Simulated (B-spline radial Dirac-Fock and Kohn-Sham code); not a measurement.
How the binding energies of No⁷⁰⁺ add up

System: the No⁷⁰⁺ ion in the configuration [Ar] 3d10 4s2 4p2; nuclear rms radius 5.8989 fm (A = 259).

Level of theory: Dirac-Fock energy differences between relaxed states, corrected for Breit and QED terms; a radial finite-basis atomic code. Electron correlation is not included. Energies are counted from the vacuum level.

All terms are in eV, carry their sign (relaxation lowers the binding energy) and add up to the binding energy; ⟨r⟩ is the mean radius of the orbital in the initial state.

```
subshell  −ε (Koopmans)  relaxation    Breit      QED  binding energy  ⟨r⟩ (bohr)
       K       155132.5      -67.37  -692.94  -372.40        153999.8       0.012
      L1        34127.2      -24.44   -92.86   -66.53         33943.4       0.048
      L2        33180.1      -30.44  -152.66    -9.22         32987.8       0.038
      L3        26661.0      -22.93   -74.58    -9.67         26553.8       0.050
      M1        12189.1       -4.72   -21.55   -16.16         12146.6       0.123
      M2        11766.6       -5.87   -34.73    -2.83         11723.2       0.115
      M3        10146.6       -4.06   -16.56    -2.97         10123.0       0.134
      M4         9528.5       -5.83   -15.43     0.85          9508.1       0.115
      M5         9219.4       -5.11   -10.66     0.13          9203.8       0.120
      N1         5950.9       -0.53    -7.53    -5.54          5937.3       0.245
    N2,3         5397.3       -0.49    -7.59    -1.03          5388.2       0.266
```

For the deepest level, K (1s), the Breit terms make up -0.450 % of the binding energy, QED -0.242 % and orbital relaxation -0.044 %.

Spin-orbit splittings: 2p 6434.0 eV, 3p 1600.2 eV, 3d 304.3 eV.

Going to the tabulated ground configuration of the next ion removes an electron from N2,3 (4p), computed at 5388.2 eV. NIST lists 5750 ± 60 eV as the ionisation energy of this species (theoretical), +361.77 eV from the computed value. Where a p, d or f shell is open in either ion the computed value averages over both j values and all terms, while the table refers to the lowest levels; that difference holds spin-orbit splitting (largest in heavy or highly charged ions), term energies where several electrons share open shells, and correlation, and it can reach 10 % or more.
